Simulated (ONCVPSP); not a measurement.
**Pseudopotential generation for manganese (Mn): ONCV, PBE, scalar-relativistic.**

Input for ONCVPSP 4.0.1:

```
# ATOM AND REFERENCE CONFIGURATION
# atsym  z   nc   nv     iexc    psfile
  Mn 25.00    3    4        4      upf
#
#   n    l    f
    1    0    2.00
    2    0    2.00
    2    1    6.00
    3    0    2.00
    3    1    6.00
    3    2    6.00
    4    0    1.00
#
# PSEUDOPOTENTIAL AND OPTIMIZATION
# lmax
    3
#
#   l,   rc,      ep,       ncon, nbas, qcut
    0    1.60    0.00    4    8    8.40
    1    1.25    0.00    4    7   12.40
    2    1.30    0.00    3    7    9.40
    3    1.65    0.04    3    6    7.10
#
# LOCAL POTENTIAL
# lloc, lpopt,  rc(5),   dvloc0
    4    5    1.05    3.00
#
# VANDERBILT-KLEINMAN-BYLANDER PROJECTORs
# l, nproj, debl
    0    2    4.00
    1    3    0.40
    2    2    0.80
    3    2    0.40
#
# MODEL CORE CHARGE
# icmod, fcfact, rcfact
    3    3.50    1.65
#
# LOG DERIVATIVE ANALYSIS
# epsh1, epsh2, depsh
   -4.00    5.00    0.02
#
# OUTPUT GRID
# rlmax, drl
    6.00    0.01
#
# TEST CONFIGURATIONS
# ncnf
    4
# nvcnf
#   n    l    f
    4
    3    0    2.00
    3    1    6.00
    3    2    5.00
    4    0    2.00
#
    4
    3    0    2.00
    3    1    6.00
    3    2    5.00
    4    0    1.00
#
    4
    3    0    2.00
    3    1    6.00
    3    2    5.00
    4    0    0.00
#
    4
    3    0    2.00
    3    1    6.00
    3    2    5.00
    4    0    1.50
#
```

Command:

```bash
oncvpsp.x < Mn.dat > Mn.out
```

Output (shortened: citation, most of the input echo, consistency checks and plot data are left out):

```
ONCVPSP  (Optimized Norm-Conservinng Vanderbilt PSeudopotential)
scalar-relativistic version 4.0.1

#   n    l    f        energy (Ha)
    1    0    2.00    -2.3612812E+02
    2    0    2.00    -2.7164578E+01
    2    1    6.00    -2.2986034E+01
    3    0    2.00    -2.9993491E+00
    3    1    6.00    -1.8548536E+00
    3    2    6.00    -1.2399283E-01
    4    0    1.00    -1.5189843E-01

Reference configufation results
  iterations    41
  all-electron total energy (Ha)   -1.15830893D+03

Begin loop to  construct optimized pseudo wave functions
and semi-local pseudopoentials for all angular momenta

Calculating optimized projector #   1

 for l=   0

    Fraction of norm inside rc  0.973910
    Optimizing pswf for qcut=   8.39 a_B^-1,  ecut=  35.22 Ha
    Residual kinetic energy error=  1.19D-07 Ha

    Energy error per electron        Cutoff
         Ha          eV             Ha
         0.01000     0.27211        8.22
         0.00100     0.02721       17.69
         0.00010     0.00272       24.44
         0.00001     0.00027       28.73

Calculating optimized projector #   2

 for l=   0

    Fraction of norm inside rc  0.054430
    Optimizing pswf for qcut=   8.39 a_B^-1,  ecut=  35.22 Ha
    Residual kinetic energy error=  2.96D-07 Ha

    Energy error per electron        Cutoff
         Ha          eV             Ha
         0.01000     0.27211        5.80
         0.00100     0.02721       10.10
         0.00010     0.00272       23.27
         0.00001     0.00027       28.77

WARNING wellstate: negative energy specified for n= 4 l=  1
WARNING scattering state with energy  0.25000000
WARNING will be used for the first projector

   Wellstate for l =  1  n =  4
     eigenvalue =   0.2500
     asymptotic potential =   0.7500
     half-point radius =  3.6302

   Wellstate for l =  1  n =  5
     eigenvalue =   0.6500
     asymptotic potential =   1.1500
     half-point radius =  5.6593

Calculating optimized projector #   1

 for l=   1

    Fraction of norm inside rc  0.835903
    Optimizing pswf for qcut=  12.39 a_B^-1,  ecut=  76.78 Ha
    Residual kinetic energy error=  4.62D-08 Ha

    Energy error per electron        Cutoff
         Ha          eV             Ha
         0.01000     0.27211       23.37
         0.00100     0.02721       30.24
         0.00010     0.00272       36.19
         0.00001     0.00027       40.98

Calculating optimized projector #   2

 for l=   1

    Fraction of norm inside rc  0.050008
    Optimizing pswf for qcut=  12.39 a_B^-1,  ecut=  76.78 Ha
    Residual kinetic energy error=  4.95D-09 Ha

    Energy error per electron        Cutoff
         Ha          eV             Ha
         0.01000     0.27211       17.53
         0.00100     0.02721       24.88
         0.00010     0.00272       31.07
         0.00001     0.00027       36.49

Calculating optimized projector #   3

 for l=   1

    Fraction of norm inside rc  0.029012
    Optimizing pswf for qcut=  12.39 a_B^-1,  ecut=  76.78 Ha
    Residual kinetic energy error=  3.17D-09 Ha

    Energy error per electron        Cutoff
         Ha          eV             Ha
         0.01000     0.27211       16.14
         0.00100     0.02721       23.66
         0.00010     0.00272       29.99
         0.00001     0.00027       35.46

   Wellstate for l =  2  n =  4
     eigenvalue =   0.6760
     asymptotic potential =   1.1760
     half-point radius =  3.9566

Calculating optimized projector #   1

 for l=   2

    Fraction of norm inside rc  0.587918
    Optimizing pswf for qcut=   9.42 a_B^-1,  ecut=  44.33 Ha
    Residual kinetic energy error=  2.82D-04 Ha

    Energy error per electron        Cutoff
         Ha          eV             Ha
         0.01000     0.27211       34.24
         0.00100     0.02721       40.81
         0.00010     0.00272       84.18

Calculating optimized projector #   2

 for l=   2

    Fraction of norm inside rc  0.119870
    Optimizing pswf for qcut=   9.42 a_B^-1,  ecut=  44.33 Ha
    Residual kinetic energy error=  1.66D-04 Ha

    Energy error per electron        Cutoff
         Ha          eV             Ha
         0.01000     0.27211       32.13
         0.00100     0.02721       39.58
         0.00010     0.00272       46.69
         0.00001     0.00027       92.53

   Wellstate for l =  3  n =  4
     eigenvalue =   0.0400
     asymptotic potential =   0.5400
     half-point radius = 61.1561

   Wellstate for l =  3  n =  5
     eigenvalue =   0.4400
     asymptotic potential =   0.9400
     half-point radius = 11.9164

Calculating optimized projector #   1

 for l=   3

    Fraction of norm inside rc  0.000000
    Optimizing pswf for qcut=   7.11 a_B^-1,  ecut=  25.27 Ha
    Residual kinetic energy error=  7.25D-07 Ha

    Energy error per electron        Cutoff
         Ha          eV             Ha
         0.01000     0.27211        0.01
         0.00100     0.02721        0.06
         0.00010     0.00272        0.18
         0.00001     0.00027        0.40

Calculating optimized projector #   2

 for l=   3

    Fraction of norm inside rc  0.001118
    Optimizing pswf for qcut=   7.11 a_B^-1,  ecut=  25.27 Ha
    Residual kinetic energy error=  3.86D-07 Ha

    Energy error per electron        Cutoff
         Ha          eV             Ha
         0.01000     0.27211        1.02
         0.00100     0.02721        2.56
         0.00010     0.00272        7.81
         0.00001     0.00027       15.84

Construct Vanderbilt / Kleinmman-Bylander projectors

B matrix Hermiticity error, ll=   0
   1   2    2.1729E-04

  Orthonormal projector coefficients  6.5251E+00  8.8394E-01

B matrix Hermiticity error, ll=   1
   1   2    2.0271E-04
   1   3   -1.8878E-04
   2   3    1.0368E-05

  Orthonormal projector coefficients  4.1263E+00 -1.0039E+00  4.6699E-01

B matrix Hermiticity error, ll=   2
   1   2    7.1301E-05

  Orthonormal projector coefficients -8.2317E+00 -2.7190E+00

B matrix Hermiticity error, ll=   3
   1   2    3.9728E-10

  Orthonormal projector coefficients -2.5081E+01 -5.1658E-01

Model core correction analysis
  based on d2Exc/dn_idn_j

d2excae - all-electron derivatives

   -4.213538D-02   -3.868823D-02   -2.476591D-02   -1.742421D-03
   -3.868852D-02   -3.673640D-02   -2.458531D-02   -2.137114D-03
   -2.476640D-02   -2.458560D-02   -2.210664D-02   -9.196466D-03
   -1.742150D-03   -2.136496D-03   -9.192998D-03   -3.342231D-02

d2excps - pseudofunction derivatives with no core correction

   -5.174894D-02   -3.995443D-02   -2.520186D-02   -2.441914D-03
   -3.995603D-02   -3.811556D-02   -2.657615D-02   -2.222869D-03
   -2.520208D-02   -2.657641D-02   -2.346763D-02   -9.115788D-03
   -2.442326D-03   -2.222257D-03   -9.112320D-03   -3.346944D-02

rms 2nd derivative error    2.606494E-03

rmatch, rhocmatch    0.4414   33.1206

Teter function model core charge with specified parameters

d2excps - pseudofunction derivatives with core correction

   -3.658922D-02   -3.401424D-02   -2.324242D-02   -1.587052D-03
   -3.401417D-02   -3.417171D-02   -2.506991D-02   -1.899975D-03
   -2.324250D-02   -2.507008D-02   -2.289283D-02   -9.005633D-03
   -1.586750D-03   -1.899340D-03   -9.002163D-03   -3.342150D-02

rms 2nd derivative error    2.331815E-03

Pseudoatom total energy -103.957947

Diagnostic tests using Vanderbilt-Kleinman-Bylander pseudopotentials
  1 or more projectors used as specified by nproj input data

   l    rcore       rmatch      e in        delta e   norm test  slope test

   0   1.6070064   1.6557986  -2.9993491   0.0000040   1.0001562   1.0001372
   0   1.6070064   1.6557986  -0.1518984   0.0000019   1.0000244   1.0000183

   1   1.2574780   1.2956577  -1.8548536  -0.0000014   1.0001360   1.0001568
   1   1.2574780   1.2956577   0.2500000   0.0000363   1.0003104   1.0003104
   1   1.2574780   1.2956577   0.6500000   0.0000471   1.0003284   1.0003284

   2   1.3034317   1.3430067  -0.1239928  -0.0001523   0.9999694   0.9995081
   2   1.3034317   1.3430067   0.6760072  -0.0000549   1.0001308   1.0001308

   3   1.6557986   1.7060722   0.0400000   0.0000125   0.9999966   0.9999966
   3   1.6557986   1.7060722   0.4400000   0.0000468   0.9999990   0.9999990

 Testing for bound ghosts
   n   l    E NL Schr. Eq   E Basis Diag.   E Cutoff

   1   0       -2.999345       -2.999343    102.51
   2   0       -0.151896       -0.076334    102.51

   2   1       -1.854855       -1.854715    191.74

   3   2       -0.124145       -0.108013    151.72

 Testing for highly-localized positive-energy ghosts
       l    <radius>/rc     E Basis Diag.   E Cutoff

       3        0.540924       10.317940     76.86  WARNING - GHOST(+)

       3        0.918764       45.037807     76.86  WARNING - GHOST(+)

Test configuration 0

   n   l     f        eae           eps        diff
   1   0  2.0000 -236.12811541
   2   0  2.0000  -27.16457790
   2   1  6.0000  -22.98603441
   3   0  2.0000   -2.99934911   -2.99934508    4.03D-06
   3   1  6.0000   -1.85485360   -1.85485496   -1.36D-06
   3   2  6.0000   -0.12399283   -0.12414516   -1.52D-04
   4   0  1.0000   -0.15189843   -0.15189649    1.94D-06

    Total energies and differences
      AE_ref= -1.15830893D+03  AE_tst= -1.15830893D+03  dif=  0.00D+00
      PS_ref= -1.03957947D+02  PS_tst= -1.03957947D+02  dif= -4.69D-13
      PSP excitation error=  4.69D-13

Test configuration 1

   n   l     f        eae           eps        diff
   1   0  2.0000 -236.28156533
   2   0  2.0000  -27.33959878
   2   1  6.0000  -23.15901013
   3   0  2.0000   -3.15601129   -3.15524666    7.65D-04
   3   1  6.0000   -2.00626481   -2.00605597    2.09D-04
   3   2  5.0000   -0.24883309   -0.24827005    5.63D-04
   4   0  2.0000   -0.18768735   -0.18786647   -1.79D-04

    Total energies and differences
      AE_ref= -1.15830893D+03  AE_tst= -1.15829576D+03  dif=  1.32D-02
      PS_ref= -1.03957947D+02  PS_tst= -1.03944987D+02  dif=  1.30D-02
      PSP excitation error=  2.10D-04

Test configuration 2

   n   l     f        eae           eps        diff
   1   0  2.0000 -236.58646210
   2   0  2.0000  -27.63769634
   2   1  6.0000  -23.45768062
   3   0  2.0000   -3.45823770   -3.45796362    2.74D-04
   3   1  6.0000   -2.30896586   -2.30894475    2.11D-05
   3   2  5.0000   -0.54785911   -0.54737649    4.83D-04
   4   0  1.0000   -0.43650685   -0.43672029   -2.13D-04

    Total energies and differences
      AE_ref= -1.15830893D+03  AE_tst= -1.15798646D+03  dif=  3.22D-01
      PS_ref= -1.03957947D+02  PS_tst= -1.03634646D+02  dif=  3.23D-01
      PSP excitation error= -8.35D-04

Test configuration 3

psatom: WARNING lschvkbb convergence error n,l,iter=   3   2  26
ea(ii),et,emin,emax -4.250622E-01 -4.402730E-01 -4.402986E-01 -4.402475E-01
run_config: WARNING for fully non-local PS atom, stg. 1
 WARNING no output for configuration 4

Test configuration 4

   n   l     f        eae           eps        diff
   1   0  2.0000 -236.42668247
   2   0  2.0000  -27.48174009
   2   1  6.0000  -23.30140250
   3   0  2.0000   -3.30017013   -3.29958074    5.89D-04
   3   1  6.0000   -2.15068578   -2.15053205    1.54D-04
   3   2  5.0000   -0.39181107   -0.39134048    4.71D-04
   4   0  1.5000   -0.30795085   -0.30814342   -1.93D-04

    Total energies and differences
      AE_ref= -1.15830893D+03  AE_tst= -1.15817225D+03  dif=  1.37D-01
      PS_ref= -1.03957947D+02  PS_tst= -1.03821373D+02  dif=  1.37D-01
      PSP excitation error=  1.04D-04
```

The run took about 6.9 s on one core of a shared server CPU.
